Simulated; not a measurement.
Reactions of `CB(O)CO`.

Calculated with an electronic-structure code (gas phase, PBE0-D4/def2-TZVP geometries, no zero-point term in ΔE). CCSD(T)/CBS adds triple-zeta CCSD(T) − MP2 to the extrapolated MP2 energy (def2 sets, frozen cores). This one scheme is used for every species. DFT in def2-TZVPP. For Ge, Se outer-core shells are correlated without core-valence functions, which leaves a few kJ/mol of doubt a bond. Scalar relativity is left out up to krypton. One conformer a species, not always the lowest. Close contacts that the SMILES don't draw, and that count in the energies: O···B 1.68 Å in `BCO`.

```json
{"reaction": "`CB(O)CO` + H₂Se → `CB(O)[SeH]` + CH₃OH", "CCSD(T)/CBS(def2) (kcal/mol)": "-16.8"}
{"reaction": "`CB(O)CO` + `BS` → `BSCO` + `CBO`", "CCSD(T)/CBS(def2) (kcal/mol)": "6.5"}
{"reaction": "`CB(O)CO` + `[SiH3][GeH2][SH]` → `C[S][GeH2][SiH3]` + `OBCO`", "CCSD(T)/CBS(def2) (kcal/mol)": "11.9"}
{"reaction": "`CB(O)CO` + `C=C(O)S` → `C=C(O)SC` + `OBCO`", "CCSD(T)/CBS(def2) (kcal/mol)": "?"}
{"reaction": "`CB(O)CO` + `BCO` → `BCOCO` + `CBO`", "CCSD(T)/CBS(def2) (kcal/mol)": "5.7"}
```

Task: Fill in the missing values. (An estimate is asked.)

Result: the program gave: `CB(O)CO` + `C=C(O)S` → `C=C(O)SC` + `OBCO`: +9.9 kcal/mol.

Largest T1 diagnostic: 0.015, for `BS`.

Wall times of runs on species here (3 to 12 atoms): PBE0-D4/def2-TZVPP single point (14 runs), 0.55 to 4.4 s each; CCSD(T)/def2-TZVPP single point (14 runs), 1.4 s to 3 min each. They ran on 2 to 4 threads of various AMD EPYC, Arm Neoverse and Intel Xeon processors (where recorded). Some hosts were shared, so the times are rough. The program was a development build.
